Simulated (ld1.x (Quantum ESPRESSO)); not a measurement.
**plutonium (Pu): excitation energies, all-electron against PAW**

ld1.x (Quantum ESPRESSO) 7.5 input, shortened:

```
&input
   title='Pu', zed=94., rel=2, dft='PZ', iswitch=3,
   config='[Rn] 5f6 6d0 7s0 7p0', rel_dist='average'
 /
 &inputp
   pseudotype=3, lpaw=.true., tm=.true., lloc=-1, rcloc=2.15,
   nlcc=.true., new_core_ps=.true., rcore=0.95,
   which_augfun='BG', rmatch_augfun=1.80
 /
8
7S  1  0   0.00   0.00  3.15  3.50  0.0
7S  1  0   0.00   1.85  3.15  3.50  0.0
7P  2  1   0.00   0.00  3.75  4.35  0.0
7P  2  1   0.00  -0.35  3.75  4.35  0.0
6D  3  2   0.00   0.00  2.90  4.00  0.0
6D  3  2   0.00   0.85  2.90  4.00  0.0
5F  4  3   6.00   0.00  1.60  1.70  0.0
5F  4  3   0.00   2.50  1.60  1.70  0.0
 &test
   configts(1)='5f6 6d0 7s0 7p0'
 /
```

Open shells are filled in proportion to 2j + 1 (rel_dist='average').

Energies are relative to the spin-unpolarised reference configuration 5f6 6d0 7s0 7p0; without spin polarisation the order of configurations can differ from experiment. Not all tests gave a result: test run stopped at test 5 of 7 (negative rho), 1 before it not solved. Left out of the table: 5f6 6d0 7s2 7p0 (solver errors, printed error -408 eV).

| valence configuration | charge | ΔE all-electron (eV) | error AE − PS (meV) |
| --- | --- | --- | --- |
| 5f6 6d0 7s1 7p0 | +1 | -11.996 | -8.0 |
| 5f5 6d0 7s0 7p0 | +3 | 21.673 | -685 |
| 5f4 6d0 7s0 7p0 | +4 | 57.257 | -3313 |

Levels in the configuration 5f5 6d0 7s0 7p0:

```csv
level,all-electron (eV),pseudo (eV)
5f j=5/2,-29.008,-30.553
5f j=7/2,-27.867,-29.379
```

These tests converged, but a pseudo level misses the all-electron one widely, so the file describes the atom poorly there or has found another state: 5f4 6d0 7s0 7p0: 5f by 3.9 eV.

The ghost test of this file was not conclusive.

The calculation behind this needed 3.4 s (wall time) on one thread (processor not recorded).
